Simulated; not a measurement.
Fractional charge and spin in the 7s shell of tennessine: the spin-up occupation runs from 0 to 1 and the spin-down occupation from 0 to 1; the fullest corner is Ts, [Rn] 5f14 6d10 7p(up 2.5, down 2.5) 7s(up 1, down 1). Calculated with a radial shooting solver on a logarithmic mesh with Libxc functionals: scalar-relativistic Kohn-Sham, PBE, spin-polarised, spherical densities, point nucleus. Energy (eV) above the fullest corner. The planes named below are the two flat planes that join the four corners, with an edge along up + down = one added electron.

| down \ up | 0 | 0.25 | 0.5 | 0.75 | 1 |
|---|---|---|---|---|---|
| 0 | 69.990 | 58.978 | 48.611 | 38.880 | 29.774 |
| 0.25 | 58.978 | 48.657 | 38.970 | 29.907 | 21.456 |
| 0.5 | 48.611 | 38.970 | 29.952 | 21.543 | 13.731 |
| 0.75 | 38.880 | 29.907 | 21.543 | 13.775 | 6.585 |
| 1 | 29.774 | 21.456 | 13.731 | 6.585 | 0.000 |

Corners above the fullest one (they belong to Ts+ and the next ion): (up 1, down 0) 29.774 eV, (up 0, down 1) 29.774 eV, (up 0, down 0) 69.990 eV. With half an added electron in each spin the energy lies 0.178 eV from the planes, and with half an added electron in spin up alone -1.271 eV. The planes are only a guide here: the flat-plane condition holds for ground states with one frontier orbital, while this shell lies below other occupied shells, so the corners above the fullest one are inner-hole states and not the ground states of those ions.

Run times: 15 timed runs behind this needed 0.54 to 0.57 s of wall time each (median 0.55 s), on one thread (processor not recorded).
